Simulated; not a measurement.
`[CH3][Cd][O]C(C)(C)C` + HI → `CC(C)(C)I` + `[CH3][Cd][OH]`  (substitution at a C–O bond)

Program: an electronic-structure code. Geometries: PBE0-D4/def2-TZVP. ΔE: electronic, gas phase. CCSD(T)/CBS adds triple-zeta CCSD(T) − MP2 to the extrapolated MP2 energy (def2 sets, frozen cores). DFT in def2-TZVPP. HSE06 is defined as in plane-wave codes. Elements past krypton have def2 core potentials. For Cd, I outer-core shells are correlated without core-valence functions, which leaves a few kJ/mol of doubt a bond. Each species was taken in one conformer, which may not be the lowest.

Is it downhill or uphill in electronic energy at CCSD(T)/CBS, and by how much? (Best estimate.)

The program gave: Downhill: ΔE = -38.7 kJ/mol.

What do these levels give: LDA (SPW92), PBE-QIDH, revPBE, HSE06, SCS-MP2/def2-TZVPP, MP2/def2-QZVPP? (Estimate.)

Computed: LDA (SPW92) -19.8, PBE-QIDH -31.7, revPBE -35.4, HSE06 -30.0, SCS-MP2/def2-TZVPP -36.6, MP2/def2-QZVPP -49.7 kJ/mol.

Largest T1 diagnostic among the species: 0.014.

At CCSD(T), def2-SVP lies +46.1 kJ/mol from the extrapolated value and def2-TZVPP +12.2 kJ/mol. In def2-TZVPP, CCSD(T) changes the Hartree–Fock value by −9.6 kJ/mol (the triples alone add −1.7 kJ/mol) and MP2 changes it by −25.2 kJ/mol. From BLYP to BHLYP (50 % exact exchange), in def2-TZVPP and without D4, ΔE moves by +7.6 kJ/mol.

Wall-clock times of runs on species here: PBE0-D4/def2-TZVP vibrational analysis (3 runs), 3.6 s to 2.2 min each. They ran on 2 to 4 threads of AMD EPYC 7R13 or Arm Neoverse V2 (where recorded), plus one NVIDIA H100 GPU for one of the runs. Some shared hosts and GPUs; development build.
